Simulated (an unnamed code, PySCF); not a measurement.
System: diphosphane, P₂H₄, charge 0, multiplicity 1. SMILES: PP
Geometry from a B3LYP-D3(BJ)/def2-TZVP (unnamed code) optimisation:
```
P
H 1 1.4206
H 1 1.4206 2 92.33
P 1 2.2503 2 93.65 3 -93.89
H 4 1.4206 1 93.65 2 -86.71
H 4 1.4206 5 92.33 1 93.89
```

Wanted: vertical triplet-singlet gap, E(triplet) - E(singlet), in eV. Set-up: each state is the SCF solution reached for its charge and spin; open shells spin-unrestricted; no dispersion term unless named; 6-31G* and kin with 6d, 5d where marked; no spin-orbit coupling; non-relativistic; frozen cores in correlated levels. CBS(X,Y): correlation extrapolated as X^-3; Hartree-Fock from the larger set. The bracket is a focal-point correction in the basis named. First-principles rows: single points at B3LYP-D3(BJ) geometries (unnamed code). Levels can end on unlike triplets.

```csv
species,coefficient,"E at B3LYP/6-31G* (unnamed code), Eh","E at M06-2X/def2-TZVPD (PySCF), Eh"
"charge 0, triplet",+1,-684.93573,-684.90680
"charge 0, singlet",-1,-685.09476,-685.06881
```

Coupled cluster (unnamed code) is a level with limits of its own, used here on species with T1 under 0.025 (0.045 for open shells) and stable references: RI-MP2/CBS(aug-cc-pV(T+d)Z,aug-cc-pV(Q+d)Z)+[CCSD(T)-MP2]/aug-cc-pV(T+d)Z. Value to compare with, RI-MP2/CBS(aug-cc-pV(T+d)Z,aug-cc-pV(Q+d)Z)+[CCSD(T)-MP2]/aug-cc-pV(T+d)Z (unnamed code): 4.45 eV. 1 Eh = 27.2114 eV.

Problem. Compute it at each level from the table, and compare with RI-MP2/CBS(aug-cc-pV(T+d)Z,aug-cc-pV(Q+d)Z)+[CCSD(T)-MP2]/aug-cc-pV(T+d)Z (unnamed code).

Solution. 
- B3LYP/6-31G*: the sum of coefficient times E is 0.15903 Eh, or 4.327 eV. Result: 4.33 eV. Its difference against RI-MP2/CBS(aug-cc-pV(T+d)Z,aug-cc-pV(Q+d)Z)+[CCSD(T)-MP2]/aug-cc-pV(T+d)Z (unnamed code) is -0.12 eV.
- M06-2X/def2-TZVPD: the sum of coefficient times E is 0.16201 Eh, or 4.409 eV. Result: 4.41 eV. Its difference against RI-MP2/CBS(aug-cc-pV(T+d)Z,aug-cc-pV(Q+d)Z)+[CCSD(T)-MP2]/aug-cc-pV(T+d)Z (unnamed code) is -0.04 eV.
